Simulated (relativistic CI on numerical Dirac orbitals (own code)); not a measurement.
Computed by Dirac-Coulomb-Breit CI, KLI orbitals optimised for each configuration, model QED (radiative potential, 1s self-energy scaled to tabulated hydrogen-like ionisation energies up to Z = 110 and extrapolated), unscaled Slater integrals (own radial code, finite nucleus).

The strongest absorption lines from the ground level of an ion, among the configurations computed and to levels below about 18100 eV (vacuum wavelength in nm, gf): 0.06888 (0.012), 0.07057 (0.031), 0.07757 (0.02), 0.08146 (0.072), 0.10130 (0.033), 0.11584 (0.28), 0.30347 (1.3), 4.1271 (0.038).

Task: Which ion is it?
A. Bh96+
B. Lv103+
C. Cf87+
D. Lv105+

Result: D. Lv105+ has 11 electrons and the ground level 3s 2S_1/2; the strongest line goes to 3p 2P°_3/2. The pattern of lines fixes the number of electrons, and along that sequence the line energies rise steadily with the charge (about as its square where n changes within one kind of shell, about linearly where n is kept but much faster in heavy ions where fine structure, which grows about as Z⁴, sets the gap, and irregularly where shells cross), which fixes Z. Configurations outside the model, such as inner-shell arrays, can give stronger lines. At this charge energies of transitions that change n are usually good to better than 1 %, and those within a shell (Δn = 0) to a few per cent.

Time and hardware: the calculation behind this took 0.88 s of wall time on one thread (processor not recorded).
